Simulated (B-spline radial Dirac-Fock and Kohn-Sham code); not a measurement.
**Photoionisation of dubnium ions at Cu Kα (8047.8 eV)**

Level of theory: independent-particle photoionisation in a Dirac-Hartree-Slater potential with a Latter tail, all multipoles, thresholds from Dirac-Fock ΔSCF; a radial finite-basis atomic code. Cross sections in kb; a dash marks an empty subshell or a threshold above the photon energy.

```
 ion      configuration  total  4f7/2  5p1/2  5f7/2   6d5/2      7s
  Db  [Rn] 5f14 6d3 7s2  184.8   3.53   1.09  0.534  0.0456  0.0210
Db³⁺      [Rn] 5f14 6d2  184.8   3.53   1.09  0.536  0.0445       –
Db⁴⁺      [Rn] 5f14 6d1  184.5   3.53   1.09  0.539  0.0254       –
Db⁵⁺          [Rn] 5f14  174.6   3.53   1.09  0.543       –       –
```

Values without a named source are computed, but for edge energies of neutral atoms, which are taken from tables.
